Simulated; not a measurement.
## Ligand exchange: C2H6FIn + C3H9BO → C2H7InO + C3H8BF

Species: C2H6FIn `C[CH2][InH][F]`, singlet; C3H9BO `CCB(C)O`, singlet; C2H7InO `C[CH2][InH][OH]`, singlet; C3H8BF `CCB(C)F`, singlet. The partners trade F for OH: In–F and B–OH bonds give way to In–OH and B–F.

Shapes, held fixed at every level: PBE0-D4/def2-TZVP. Flexible molecules stand in one conformer, not always the lowest. Programs: an electronic-structure code. The zero-point and thermal change to 298 K, harmonic and unscaled (PBE0-D4/def2-TZVP), is -3.3 kJ/mol.

Estimate ΔH(298 K) of this reaction.

The highest level, CCSD(T)/def2-TZVPP, gives ΔH(298 K) = +26.7 kJ/mol; the levels span +26.5 to +35.5. The column of differences is taken from that level and isn't an error. No measured value is set beside it here. For atoms past krypton def2 sets carry core potentials with scalar relativity. Correlated rows may include outer-core shells of In, which these sets cover unevenly. Core time is wall time times threads, on shared x86 and Arm servers, and rough.

| level | kind | ΔH(298 K) (kJ/mol) | less CCSD(T)/def2-TZVPP | core time (sum over the molecules) |
| --- | --- | --- | --- | --- |
| HF/def2-SVP | Hartree–Fock | +34.7 | +8.0 | – |
| SPW92/def2-TZVPP | LDA | +34.3 | +7.6 | 21 s |
| PBE-D4/def2-TZVPP | GGA | +33.3 | +6.6 | 41 s |
| wB97M-V/def2-TZVPP | range-separated hybrid | +31.1 | +4.4 | 2.8 min |
| wB97X-V/def2-TZVPP | range-separated hybrid | +31.5 | +4.8 | 2.1 min |
| CCSD(T)/def2-SVP | coupled cluster or CI | +35.5 | +8.8 | 1.8 min |
| CCSD/def2-TZVPP | coupled cluster or CI | +26.5 | -0.2 | – |
| CCSD(T)/def2-TZVPP | coupled cluster or CI | +26.7 | 0.0 | 60 min |

Time and hardware: 28 timed runs behind this (inputs of 10 to 14 atoms) took 0.75 s to 5.8 min of wall time each (median 6.8 s), on 4 threads of various Arm Neoverse and Intel Xeon processors (where recorded). Among them: PBE-D4/def2-TZVPP single point (4 runs), 1.5 to 2.7 s each; CCSD(T)/def2-TZVPP single point (4 runs), 81 s to 5.8 min each. The times give a sense of scale, and aren't a controlled comparison. Some hosts were shared, and the program was a development build.
